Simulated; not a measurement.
Ideal-gas functions of `N=C(Br)CF` at 800 K and 1 bar, from a frequency run at PBE0-D4/def2-TZVP.

Molar mass 139.95 g/mol, point group C1 (symmetry number 1), electronic degeneracy 1, moments of inertia 109.259, 216.149, 313.274 u Å². Harmonic wavenumbers (cm⁻¹, unscaled): 79, 186, 359, 382, 550, 597, 883, 1000, 1035, 1128, 1220, 1269, 1392, 1478, 1777, 3060, 3132, 3532.

Use S(trans) = R[1.5 ln M + 2.5 ln T − 1.1517]; rotational temperatures θ = 24.2544 K / I; S(rot) = R[ln(√π/σ · √(T³/θAθBθC)) + 1.5]; for each mode x = 1.438777 ν̃/T, S = R[x/(eˣ − 1) − ln(1 − e⁻ˣ)] and H = RT x/(eˣ − 1); 1 cm⁻¹ = 0.0119627 kJ/mol; R = 8.31446 J/(mol·K).

Problem. By hand: the entropy, in J/(mol·K).

Solution. Translation 191.0. Rotation: θ = 0.222, 0.1122, 0.0774 K, giving 126.6. Vibration, mode by mode: 24.55, 17.46, 12.09, 11.60, 8.74, 8.11, 5.29, 4.47, 4.25, 3.73, 3.27, 3.05, 2.56, 2.27, 1.48, 0.22, 0.20, 0.11, in all 113.4. Electronic 0.0. Sum 431.0 J/(mol·K).

Problem. By hand: H − E and G − E in kJ/mol, counted from the electronic energy.

Solution. Zero-point energy ½ × 23059 × 0.0119627 = 137.9; thermal vibration 45.8; translation, rotation and pV give 4 RT = 26.6. H − E = 210.3 kJ/mol, and G − E = 210.3 − 800 × 431.0/1000 = -134.5 kJ/mol.

Vibration gives 26 % of the entropy, 24.5 J/(mol·K) of it from the mode under 150 cm⁻¹: soft modes count most, and the harmonic formula is weakest for them. The sum counts one conformer and one mirror image; others add a mixing term.

Wall-clock times of runs on this molecule (8 atoms): PBE0-D4/def2-TZVP relaxation, 24 s; PBE0-D4/def2-TZVP vibrational analysis, 79 s. They ran on 4 threads of AMD EPYC 7R13. The hosts were shared with other jobs. The program was a development build.
